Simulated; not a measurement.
Isolated molecules relaxed with PBE0-D4/def2-TZVP; ΔE leaves out vibrations. CBS: MP2 limit from def2 TZ/QZ plus the TZ coupled-cluster correction, frozen cores. Functionals use def2-TZVPP. B3LYP here is the variant with VWN-RPA as its local correlation; programs differ in this. For Se outer-core shells are correlated without core-valence functions, which leaves a few kJ/mol of doubt a bond. Scalar relativity is left out up to krypton. Each species was taken in one conformer, which may not be the lowest.

Reaction (formal exchange of groups at the Se–Si bond): `N=C[SiH2][SeH]` + `FC1O[SiH2]1` → `FC1([SeH])O[SiH2]1` + `N=C[SiH3]`

```json
{"level": "PBE-D4", "ΔE (kJ/mol)": "103.0", "difference from CCSD(T)/CBS": "-5.7"}
{"level": "r2SCAN-D4", "ΔE (kJ/mol)": "106.9", "difference from CCSD(T)/CBS": "-1.8"}
{"level": "B3LYP-D4", "ΔE (kJ/mol)": "103.9", "difference from CCSD(T)/CBS": "-4.8"}
{"level": "ωB97M-V", "ΔE (kJ/mol)": "106.4", "difference from CCSD(T)/CBS": "-2.3"}
{"level": "PBE", "ΔE (kJ/mol)": "104.0", "difference from CCSD(T)/CBS": "-4.7"}
{"level": "PBE0", "ΔE (kJ/mol)": "110.7", "difference from CCSD(T)/CBS": "2.0"}
{"level": "SCS-MP2/def2-TZVPP", "ΔE (kJ/mol)": "105.0", "difference from CCSD(T)/CBS": "-3.7"}
{"level": "CCSD/def2-TZVPP", "ΔE (kJ/mol)": "107.5", "difference from CCSD(T)/CBS": "-1.2"}
{"level": "SCS-MP2/def2-QZVPP", "ΔE (kJ/mol)": "107.4", "difference from CCSD(T)/CBS": "-1.3"}
{"level": "MP2/CBS(def2)", "ΔE (kJ/mol)": "111.1", "difference from CCSD(T)/CBS": "2.4"}
{"level": "CCSD(T)/CBS", "ΔE (kJ/mol)": "108.7", "difference from CCSD(T)/CBS": "0"}
```

Largest T1 diagnostic among the species: 0.015.

From PBE to PBE0 (25 % exact exchange), in def2-TZVPP and without D4, ΔE moves by +6.7 kJ/mol. In def2-TZVPP, CCSD(T) changes the Hartree–Fock value by −13.3 kJ/mol (the triples alone add −2.9 kJ/mol) and MP2 changes it by −11.0 kJ/mol.

CCSD(T)/CBS has its own doubt, a few kJ/mol and more with outer-core shells, so smaller differences from it don't rank the levels.

Wall-clock times of runs on species here (7 to 9 atoms): PBE-D4/def2-TZVPP single point (4 runs), 1.6 to 2.5 s each on 2 to 4 threads; B3LYP-D4/def2-TZVPP single point (4 runs), 2.2 to 4.9 s each on 2 to 4 threads; B97M-V/def2-TZVPP single point (2 runs), 6 to 8 s each on 2 threads; wB97M-V/def2-TZVPP single point (4 runs), 7 to 13 s each on 2 to 4 threads; PBE0-D4/def2-TZVP relaxation (4 runs), 21 to 43 s each on 2 to 4 threads; CCSD(T)/def2-TZVPP single point (4 runs), 20 s to 2.8 min each on 2 to 4 threads. They ran on Arm Neoverse V1 or Arm Neoverse V2. The hosts were shared, so the times are rough. The program was a development build.
